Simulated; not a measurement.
Species: At72+. Configuration: [Ne] 3s2 3p1.

All-electron calculation, scalar-relativistic Kohn-Sham, SCAN, spin-unpolarised, spherical densities, finite nucleus; meta-GGA in the generalised Kohn-Sham scheme; Fermi nuclear charge, rms radius 5.5391 fm. Program: a radial shooting solver on a logarithmic mesh with Libxc functionals.

Energy parts (eV):
total: -439411.89
kinetic: 522623.10
electron-nucleus: -990278.72
Hartree: 33139.93
exchange-correlation: -4896.20

Orbitals (lengths in bohr, moments of r in powers of bohr; r(max) is where P^2 peaks):
1s: occ. 2; eigenvalue (eV) -102614.6; r(max) 0.009298; <r^2> 0.0003248; <1/r> 107.2
2s: occ. 2; eigenvalue (eV) -23758.42; r(max) 0.05398; <r^2> 0.004781; <1/r> 25.56
2p: occ. 6; eigenvalue (eV) -21191.10; r(max) 0.04516; <r^2> 0.004090; <1/r> 22.13
3s: occ. 2; eigenvalue (eV) -9661.805; r(max) 0.1459; <r^2> 0.02693; <1/r> 10.26
3p: occ. 1; eigenvalue (eV) -8910.344; r(max) 0.1447; <r^2> 0.02700; <1/r> 9.290

The highest occupied level is 3p at -8910.3 eV. The density falls to 0.001 e/bohr^3 at r = 0.46 bohr.

Empty levels of this run are not shown, since the potential may be unsettled where no density lies.

The calculation behind this took 0.06 s of wall time on one thread (processor not recorded).
